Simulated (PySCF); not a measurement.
C₂H₆Cl₂Si, singlet, geometry from GFN2-xTB; MP2/STO-3G run with PySCF.

Starting point, a job that works:

PySCF was given this input:
```python
from pyscf import gto, scf, mp

mol = gto.M(
    atom='''
C     1.394125   -1.534701   -0.233123
Si   -0.022803   -0.299233    0.052260
C    -1.598224   -1.143546    0.700870
Cl    0.580086    1.101449    1.397209
Cl   -0.447480    0.638645   -1.701110
H     1.116935   -2.290885   -0.961479
H     2.285294   -1.034511   -0.603397
H     1.663628   -2.044661    0.686909
H    -2.396331   -0.422537    0.857866
H    -1.963340   -1.888237   -0.000041
H    -1.416647   -1.642013    1.648346
''',
    basis='sto-3g',
    charge=0,
    spin=0,
    verbose=4,
)

mf = scf.RHF(mol)
mf.kernel()

pt = mp.MP2(mf)
pt.kernel()
print('E(MP2) = %.10f' % pt.e_tot)
```

It converges to -1273.37898 Eh.

Edit:
```diff
     atom='''
-C     1.394125   -1.534701   -0.233123
-Si   -0.022803   -0.299233    0.052260
-C    -1.598224   -1.143546    0.700870
-Cl    0.580086    1.101449    1.397209
-Cl   -0.447480    0.638645   -1.701110
-H     1.116935   -2.290885   -0.961479
-H     2.285294   -1.034511   -0.603397
-H     1.663628   -2.044661    0.686909
-H    -2.396331   -0.422537    0.857866
-H    -1.963340   -1.888237   -0.000041
-H    -1.416647   -1.642013    1.648346
+C     1.39412504   -1.53470091   -0.23312337
+Si   -0.02280346   -0.29923318    0.05226009
+C    -1.59822436   -1.14354604    0.70087042
+Cl    0.58008648    1.10144890    1.39720879
+Cl   -0.44748036    0.63864468   -1.70111043
+H     1.11693539   -2.29088516   -0.96147875
+H     2.28529446   -1.03451143   -0.60339701
+H     1.66362802   -2.04466112    0.68690871
+H    -2.39633076   -0.42253728    0.85786579
+H    -1.41664703   -1.64201277    1.64834648
 ''',
```

Task: What does the program do after this edit?

Result: The line of atom 10 (H) was lost. The program stops before any SCF cycle: `RuntimeError: Electron number 65 and spin 0 are not consistent`.

Edit:
```diff
 ''',
-    basis='sto-3g',
+    basis='stto-3g',
     charge=0,
```

Task: What happens when this is run?

Result: The basis name is misspelt as stto-3g. The program stops before any SCF cycle: `pyscf.lib.exceptions.BasisNotFoundError: stto-3g`.

Edit:
```diff
 mf = scf.RHF(mol)
-mf.kernel()
+mf.kernel
+print('E =', mf.e_tot)
```

Task: What does the program do after this edit?

Result: mf.kernel was named but not called. The script prints E = 0, as no SCF has run by then; the correlated step runs the SCF itself and ends at -1273.37898 Eh, so the printed SCF energy alone is wrong.

Edit:
```diff
     spin=0,
+    max_memory=4,
 )
```

Task: Predict the outcome of the edited job.

Result: max_memory was typed in GB, but PySCF reads MB. The program accepts it and gives the same energy as the correct input, -1273.37898 Eh, so here the slip does no harm.

Edit:
```diff
     charge=0,
-    spin=0,
+    spin=1,
 )
```

Task: What does the program do after this edit?

Result: spin was given the multiplicity 2S+1, but PySCF reads 2S. The program stops before any SCF cycle: `RuntimeError: Electron number 66 and spin 1 are not consistent`.
